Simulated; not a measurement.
Reactions of `[BH2][SbH][SiH3]`.

Gas-phase electronic energies from the program, PBE0-D4/def2-TZVP geometries. CBS: MP2 limit from def2 TZ/QZ plus the TZ coupled-cluster correction, frozen cores. This one scheme is used for every species, atoms too. DFT in def2-TZVPP. No spin–orbit coupling; open shells (•) take unrestricted orbitals. Spin–orbit coupling would lower the free atoms: a little for B, Si. def2 core potentials past Kr. Bonds to Sb are less sure, by a few kJ/mol each and by 10 to 20 or more in all where they break to atoms, as the def2 sets lack core-valence functions. Each species was taken in one conformer, which may not be the lowest.

```
                                                          reaction  MP2/CBS(def2) (eV)  B97M-V (eV)  B2PLYP (eV)  r2SCAN-D4 (eV)  CCSD(T)/CBS(def2) (eV)
                        `[BH2][SbH][SiH3]` → B• + 6 H• + Sb• + Si•               25.25        25.87        25.25           25.59                   25.61
`[BH2][SbH][SiH3]` + `C#C[SiH2]O` → `BO[SiH2]C#C` + `[SiH3][SbH2]`               -1.15        -1.35        -1.30           -1.24                   -1.20
                `[BH2][SbH][SiH3]` + `BS` → `BSB` + `[SiH3][SbH2]`               -0.49        -0.61        -0.54           -0.52                   -0.50
 `[BH2][SbH][SiH3]` + `CCOC(F)F` → `BCOC(F)F` + `[CH3][SbH][SiH3]`                0.19         0.13         0.16            0.16                    0.18
                `[BH2][SbH][SiH3]` + HCl → `[SiH3][SbH][Cl]` + BH₃               -0.35        -0.45        -0.41           -0.35                   -0.35
            `[BH2][SbH][SiH3]` + `CBCl` → `BCBCl` + `[SiH3][SbH2]`                0.09        -0.08         0.01            0.00                    0.05
     `[BH2][SbH][SiH3]` + `[SiH3]S` → `[SiH3][S][SbH][SiH3]` + BH₃               -0.38        -0.30        -0.29           -0.25                   -0.32
               `[BH2][SbH][SiH3]` + CH₄ → `[BH2][SbH][CH3]` + SiH₄                0.82         0.79         0.76            0.84                    0.78
`[BH2][SbH][SiH3]` + `C=C[SiH2]N` → `BN[SiH2]C=C` + `[SiH3][SbH2]`               -1.23        -1.39        -1.35           -1.31                   -1.27
       `[BH2][SbH][SiH3]` + `FB1CC1` → `[F][SbH][SiH3]` + `BB1CC1`                1.09         0.64         0.94            0.82                    0.99
```

Largest T1 diagnostic: 0.015, for `BS`.

Wall times of runs on species here (2 to 13 atoms): PBE0-D4/def2-TZVPP single point (24 runs), 0.2 to 6.5 s each; r2SCAN-D4/def2-TZVPP single point (24 runs), 0.6 to 12 s each; B97M-V/def2-TZVPP single point (24 runs), 0.7 to 21 s each; PBE0-D4/def2-TZVP relaxation (24 runs), 0.65 s to 2.2 min each; CCSD(T)/def2-TZVPP single point (24 runs), 0.25 s to 6.8 min each; PBE0-D4/def2-TZVP vibrational analysis (24 runs), 1.5 s to 5.6 min each. They ran on 2 to 4 threads of various AMD EPYC, Arm Neoverse and Intel Xeon processors (where recorded). Some hosts were shared, so the times are rough. The program was a development build.
